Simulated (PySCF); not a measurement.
C$_{2}$H$_{10}$Al$_{2}$, singlet, geometry from GFN2-xTB (such geometries of metal compounds can be far from the true shape).

Input for PySCF:
```python
from pyscf import gto, scf, dft

mol = gto.Mole()
mol.atom = '''
    Al    1.28736537   -0.01642584    0.22825477
    Al   -1.29083694    0.01525372    0.20781473
    C     0.02296813    1.65687461   -0.32912975
    H     0.89539828    2.29703449   -0.10511443
    H    -0.83691170    2.31832018   -0.11884823
    H     0.03035899    1.54625732   -1.43281829
    H     1.69750573   -0.02562045    1.72313156
    H     2.40877121   -0.02718069   -0.84858799
    C    -0.01765425   -1.65508046   -0.33835543
    H    -0.89351296   -2.29639794   -0.13170284
    H     0.83879701   -2.31768363   -0.11796905
    H    -0.00747711   -1.53853160   -1.44141118
    H    -1.72472561    0.01643009    1.69600003
    H    -2.39495672    0.03184494   -0.88667205
'''
mol.basis = '6-31g'
mol.verbose = 4
mol.build()

mf = dft.RKS(mol)
mf.xc = 'blyp'
mf.kernel()
```

Q: What Mulliken (on the basis functions themselves) charges in atom order does BLYP/6-31G (PySCF) give?

A: Al1 0.52, Al2 0.52, C3 -0.86, H4 0.20, H5 0.20, H6 0.21, H7 -0.14, H8 -0.14, C9 -0.86, H10 0.20, H11 0.20, H12 0.21, H13 -0.14, H14 -0.14

Q: Estimate the HOMO energy that BLYP/6-31G returns for this input.

A: -6.80 eV

Q: Estimate the HOMO-LUMO gap that BLYP/6-31G returns for this input.

A: 6.33 eV

Q: What is the computed total energy (BLYP/6-31G)?

A: -566.8962 Eh

Q: Estimate the nuclear repulsion energy that BLYP/6-31G returns for this input.

A: 210.8965 Eh
